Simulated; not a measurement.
Values are calculated unless marked as measured or tabulated.
Task: The mean radii <r> (bohr) of the occupied orbitals of an atom or ion are listed with their occupations. Level of theory: non-relativistic Kohn-Sham, LB94 model potential, spin-polarised, spherical densities, point nucleus (a radial shooting solver on a logarithmic mesh with Libxc functionals).

| orbital | occ. | <r> |
|---|---|---|
| 1s up | 1 | 0.01661 |
| 1s down | 1 | 0.01661 |
| 2s up | 1 | 0.06950 |
| 2s down | 1 | 0.06950 |
| 2p up | 3 | 0.05859 |
| 2p down | 3 | 0.05859 |
| 3s up | 1 | 0.1730 |
| 3s down | 1 | 0.1730 |
| 3p up | 3 | 0.1640 |
| 3p down | 3 | 0.1640 |
| 3d up | 5 | 0.1421 |
| 3d down | 5 | 0.1421 |
| 4s up | 1 | 0.3684 |
| 4s down | 1 | 0.3688 |
| 4p up | 3 | 0.3675 |
| 4p down | 3 | 0.3679 |
| 4d up | 5 | 0.3626 |
| 4d down | 5 | 0.3631 |
| 4f up | 7 | 0.3464 |
| 4f down | 7 | 0.3469 |
| 5s up | 1 | 0.7040 |
| 5s down | 1 | 0.7005 |
| 5p up | 3 | 0.7201 |

Name the element and its charge. Open shells, if any, are filled with parallel spins first.

Result: Z = 91, protactinium, charge +26: Pa26+ in [Kr] 4d10 4f14 5s2 5p3. The 1s radius gives Z: for a bare nucleus <r> = 1.5/Z, 0.01648 bohr for Z = 91, and screening makes it slightly larger (0.01661 here). The occupations add up to 65, and the charge is Z minus that.

Timing: the run behind this took 0.21 s of wall time on one thread (processor not recorded).
